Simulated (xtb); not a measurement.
Species: H2B2, SMILES `B=B` (charge 0, multiplicity 1). This closed-shell singlet is not the ground state: linear HBBH has a triplet ground state.

Problem. Give a relaxed geometry from GFN2-xTB (xtb).

Solution. Several could match; the one computed here: the end point of this relaxation (other conformers can exist; outside a Z-matrix the atoms follow the SMILES, hydrogens last).
Cartesian coordinates (Å) in one orientation:
```xyz
4

B     -0.738     0.020     0.208
B      0.738    -0.022     0.265
H     -1.893     0.055     0.163
H      1.893    -0.054     0.310
```
